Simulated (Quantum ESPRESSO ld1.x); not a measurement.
Np10+, configuration [Hg] 5f1 6p2. Method: Dirac Kohn-Sham, LDA (Slater exchange, Perdew-Zunger correlation), spin-unpolarised, spherical densities, point nucleus; open shells are shared between the two j in proportion to 2j + 1; computed with ld1.x of Quantum ESPRESSO 7.5.

Radial electron density D(r) = 4 pi r^2 rho(r):

```
   r/bohr * D(r) (the largest magnitude, 180, reaches the edge; | marks zero)
0.0007198 |    *
0.0008312 |     *
  0.00096 |      *
 0.001109 |        *
  0.00128 |         *
 0.001479 |           *
 0.001708 |             *
 0.001972 |                *
 0.002278 |                   *
  0.00263 |                      *
 0.003038 |                         *
 0.003508 |                             *
 0.004052 |                                *
 0.004679 |                                   *
 0.005404 |                                      *
 0.006241 |                                         *
 0.007208 |                                          *
 0.008324 |                                           *
 0.009613 |                                           *
   0.0111 |                                          *
  0.01282 |                                        *
  0.01481 |                                       *
   0.0171 |                                      *
  0.01975 |                                      *
  0.02281 |                                        *
  0.02634 |                                            *
  0.03042 |                                                *
  0.03513 |                                                    *
  0.04058 |                                                      *
  0.04686 |                                                     *
  0.05412 |                                                  *
   0.0625 |                                             *
  0.07218 |                                           *
  0.08336 |                                             *
  0.09627 |                                                 *
   0.1112 |                                                    *
   0.1284 |                                                   *
   0.1483 |                                             *
   0.1713 |                                     *
   0.1978 |                                *
   0.2284 |                                 *
   0.2638 |                                     *
   0.3046 |                                     *
   0.3518 |                                *
   0.4063 |                       *
   0.4693 |                *
   0.5419 |             *
   0.6259 |           *
   0.7228 |          *
   0.8348 |        *
   0.9641 |      *
    1.113 |   *
    1.286 |  *
    1.485 | *
    1.715 |*
    1.981 *
    2.287 *
    2.642 *
    3.051 *
    3.523 *
    4.069 *
```

D(r) has 4 maxima, at r = 0.00866, 0.0416, 0.116, 0.286 bohr, and minima at 0.0178, 0.0733, 0.206 bohr, inside which lie 2.08, 10.93, 30.23 electrons.

Cost: the calculation behind this took 1 s of wall time on one thread (processor not recorded).
